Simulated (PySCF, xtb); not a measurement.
CH₇ClOSi₃, SMILES [Si@H]1([SiH2][C@@H]([SiH2]1)O)Cl.

The structure is a stationary point at PBE-D3(BJ)/def2-SVP. The structure was generated by enumeration; whether it is a known compound was not checked. The values are those of a single conformer.

Level of theory: PySCF 2.14.0 with IEF-PCM-M06-2X/def2-SVP.

The values are the electrostatic part of the solvation free energy, E(continuum) − E(gas) at the gas-phase geometry, in a cavity of scaled van der Waals radii (PySCF's table); cavitation and dispersion terms are not included. In vacuum the orbital gap is 8.02 eV. The dipole moment in vacuum is 2.29 D.

**Question.** Estimate the values in water (ε = 78.36), 1-octanol (ε = 9.86), cyclohexanone (ε = 15.62). (The exact figures need the calculation; the answer reports its results.)

**Answer.** 
```json
[
 {"solvent": "water", "ε": "78.36", "ΔG(elec) (kcal/mol)": "-4.6", "dipole (D)": "3.21", "gap (eV)": "8.03"},
 {"solvent": "1-octanol", "ε": "9.86", "ΔG(elec) (kcal/mol)": "-3.9", "dipole (D)": "3.05", "gap (eV)": "8.03"},
 {"solvent": "cyclohexanone", "ε": "15.62", "ΔG(elec) (kcal/mol)": "-4.2", "dipole (D)": "3.11", "gap (eV)": "8.03"}
]
```

For comparison, GFN2-xTB/ALPB(water) (xtb, at the GFN2-xTB geometry, all terms of that model) gives -3.7 kcal/mol.
